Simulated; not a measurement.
Kinetic energies: the exact non-interacting value of the Kohn-Sham orbitals and orbital-free approximations, as 100 (|E| - |E exact|)/|E exact|, negative where the magnitude is too small. Species: Ar [Ar]; Lu41+ [Ar] 3d10 4s2; At2+ [Hg] 6p3; Ca [Ar] 4s2. All-electron calculation, non-relativistic Kohn-Sham, exchange-only PBE, spin-polarised, spherical densities, point nucleus. Program: a radial shooting solver on a logarithmic mesh with Libxc functionals. Every spin shell is full or empty, so the densities are truly spherical. Functionals are evaluated on that one density, not self-consistently.

functional            Ar    Lu41+     At2+       Ca
exact (hartree)  526.643  12779.7  21264.5  676.576
Thomas-Fermi       -7.06    -5.03    -4.51    -6.95
von Weizsacker    -41.56   -59.38   -65.31   -43.34
TF + vW           +51.38   +35.60   +30.17   +49.71
TF + vW/9          -0.56    -0.51    -0.66    -0.65
TF + vW/5          +4.63    +3.10    +2.42    +4.38
LC94               +0.16    +0.21    +0.04    +0.08
APBEK              +0.28    +0.25    +0.06    +0.20
revAPBEK           +0.61    +0.43    +0.19    +0.51
Perdew 92          -0.55    -0.50    -0.65    -0.64
Thakkar            -0.10    -0.46    -0.78    -0.21
Pearson            -1.42    -0.80    -0.81    -1.41
LKT               +29.11   +18.94   +15.56   +27.91
PG1               +23.46   +14.95   +12.13   +22.41
DePristo-Kress     +0.08    +0.02    -0.19    +0.01
Ernzerhof          0.00    -0.22    -0.46    -0.13

Timing: 4 timed runs behind this needed 0.14 to 0.41 s of wall time each, on one thread of Intel Xeon Platinum 8488C. The hosts were shared, so the times are rough.
